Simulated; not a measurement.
These are the eigenvalues of the occupied orbitals of an atom or ion with whole-number occupations (hartree). All-electron calculation, scalar-relativistic Kohn-Sham, exchange-only LDA, spin-polarised, spherical densities, point nucleus. Program: a radial shooting solver on a logarithmic mesh with Libxc functionals.

1s: -3898.811
2s: -920.0455
2p: -821.4868

Which element is it, and in what charge state? The configuration may be excited. Open shells, if any, are filled with parallel spins first.

Answer. Z = 86, radon, charge +76: Rn76+ in [Ne]. The list shows which subshells hold electrons but not how many an open one holds; the 1s level, -3898.8 hartree, gives Z - s = 88.3 by -(Z - s)^2/2, which with screening and relativity narrows Z to a few neighbours, and the depths of the outer levels then fix element, charge and occupations together.

Run time: the calculation behind this took 0.1 s (wall time) on one thread (processor not recorded).
